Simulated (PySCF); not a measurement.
Predicted microwave data (PySCF, PBE0-D3(BJ)/def2-SVP geometry optimisation, gas phase) for one isomer of C8H8F2:

- Rotational constants: A = 2024, B = 1234, C = 952.7 MHz
- Dipole components: |μa| = 1.50 D, |μb| = 0.12 D, |μc| = 0.05 D
- Inertial defect: -128.72 u·Å²
- κ: -0.47

**Question.** Which candidate fits, each taken in the one conformer that was computed?
A. `[F:1][CH:2]([F:3])[C:4]1=[CH:5][CH:6]=[CH:7][C:8]12[CH2:9][CH2:10]2` with F1–C2–C4–C5 119°
B. `[F:1][CH:2]([F:3])[CH2:4][c:5]1[cH:6][cH:7][cH:8][cH:9][cH:10]1` with F1–C2–C4–C5 66°, C2–C4–C5–C6 106° (PhCH2CHF2)
C. `[CH3:1][C:2]([F:3])([F:4])[c:5]1[cH:6][cH:7][cH:8][cH:9][cH:10]1` with C1–C2–C5–C6 96°
D. `[F:1][CH:2]([F:3])[C@H:4]1[C@H:5]2[CH:6]=[CH:7][C@@H:8]1[CH:9]=[CH:10]2` with F1–C2–C4–C5 -175°

**Answer.** A. It is FC(F)C1=CC=CC12CC2, an asymmetric top. The candidates at the same level (rigid rotor, commonest isotopes):

```tsv
SMILES	A (MHz)	B (MHz)	C (MHz)	μa (D)	μb (D)	μc (D)	Δ (u·Å²)	point group	rotor
FC(F)Cc1ccccc1	3327	735.0	639.8	1.62	1.00	0.07	-49.53	C1	near-prolate asymmetric top
CC(F)(F)c1ccccc1	2734	948.1	816.2	1.35	0.18	1.76	-98.71	near Cs	asymmetric top
FC(F)C1=CC=CC12CC2	2024	1234	952.7	1.50	0.12	0.05	-128.72	near Cs	asymmetric top
FC(F)[C@H]1[C@H]2C=C[C@@H]1C=C2	2501	1083	1028	2.18	0.00	0.73	-176.87	Cs	near-prolate asymmetric top
```

`FC(F)Cc1ccccc1` has A 64 % too high; `FC(F)[C@H]1[C@H]2C=C[C@@H]1C=C2` has A 24 % too high; `CC(F)(F)c1ccccc1` has A 35 % too high. No structure here is proved a minimum.

Timing: 4 timed runs behind this (PBE0-D3(BJ)/def2-SVP geometry optimisation; inputs of 18 atoms) needed 2 to 2.9 min of wall time each, on one thread of Arm Neoverse N1 or Arm Neoverse V1 (where recorded). Some hosts were shared with other jobs.
